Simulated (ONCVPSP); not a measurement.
How hard is this boron ONCV potential?

ONCVPSP 4.0.1 input, shortened (lines: element, Z, core and valence counts, functional; n l f; lmax; l rc ep ncon nbas qcut; lloc lpopt rc5 dvloc0; l nproj debl; icmod fcfact rcfact), PBE, scalar-relativistic:

```
  B 5.00    1    2        4      upf
    1    0    2.00
    2    0    1.50
    2    1    1.50
    1
    0    1.60    0.00    4    9    3.70
    1    3.50    0.00    3    6    4.50
    4    5    1.35    1.00
    0    2    2.90
    1    2    1.00
    0    0.00    0.00
```

For each optimised wave give the share of its norm inside rc, the residual kinetic energy above qcut (Ha) and the cutoffs (Ha) for errors of 10, 1, 0.1 and 0.01 mHa per electron.

```tsv
wave	norm inside rc	residual KE	10 mHa	1 mHa	0.1 mHa	0.01 mHa
2s	0.398	2.3e-03	3.6	13.2	80.9	96.1
s projector 2	0.112	2.9e-02	8.4	22.5	94.7	116.1
2p	0.854	1.7e-08	3.8	5.3	6.6	7.6
p projector 2	0.407	5.7e-07	5.3	6.7	8.0	8.9
```

The occupied waves need 13 Ha and 81 Ha for 1 and 0.1 mHa. Its largest configuration-test error is +601 meV.

The ONCVPSP run behind this needed 1.9 s on one thread (processor not recorded).
